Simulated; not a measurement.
Consider the redistribution: `CCOB(F)Cl` + `[AlH2][CH2][SiH3]` → `FB(Cl)C[SiH3]` + `CC[O][AlH2]`.

Isolated molecules relaxed with PBE0-D4/def2-TZVP; ΔE leaves out vibrations. CBS: MP2 limit from def2 TZ/QZ plus the TZ coupled-cluster correction, frozen cores. Functionals use def2-TZVPP. B3LYP here is the variant with VWN-RPA as its local correlation; programs differ in this. Each species was taken in one conformer, which may not be the lowest.

```
             level  ΔE (kcal/mol)  difference from CCSD(T)/CBS
            PBE-D4           -2.2                          0.5
         r2SCAN-D4           -2.5                          0.2
           PBE0-D4           -1.7                          1.0
          B3LYP-D4           -3.1                         -0.4
           ωB97X-V           -2.7                          0.0
           ωB97M-V           -2.4                          0.3
            B2PLYP           -3.4                         -0.7
               PBE           -2.4                          0.3
            r2SCAN           -2.5                          0.2
              PBE0           -1.9                          0.8
             B3LYP           -3.4                         -0.7
     HF/def2-TZVPP           -2.7                          0.0
    MP2/def2-TZVPP           -3.2                         -0.5
SCS-MP2/def2-TZVPP           -3.4                         -0.7
   CCSD/def2-TZVPP           -2.7                          0.0
CCSD(T)/def2-TZVPP           -2.6                          0.1
     HF/def2-QZVPP           -2.8                         -0.1
    MP2/def2-QZVPP           -3.3                         -0.6
SCS-MP2/def2-QZVPP           -3.4                         -0.7
      HF/CBS(def2)           -2.8                         -0.1
     MP2/CBS(def2)           -3.3                         -0.6
    CCSD/CBS(def2)           -2.8                         -0.1
       CCSD(T)/CBS           -2.7                            0
```

Largest T1 diagnostic among the species: 0.012.

CCSD(T)/CBS has its own doubt, a few kJ/mol and more with outer-core shells, so smaller differences from it don't rank the levels.

Wall-clock times of runs on species here (10 to 11 atoms): PBE-D4/def2-TZVPP single point (4 runs), 1.6 to 3.7 s each; B3LYP-D4/def2-TZVPP single point (4 runs), 2.6 to 7 s each; B97M-V/def2-TZVPP single point (3 runs), 4.6 to 15 s each; wB97M-V/def2-TZVPP single point (4 runs), 6 to 19 s each; PBE0-D4/def2-TZVP relaxation (4 runs), 10 to 45 s each; PBE0-D4/def2-TZVP vibrational analysis (3 runs), 61 s to 3.3 min each. They ran on 2 to 4 threads of various AMD EPYC, Arm Neoverse and Intel Xeon processors (where recorded). Some hosts were shared with other jobs. The program was a development build.
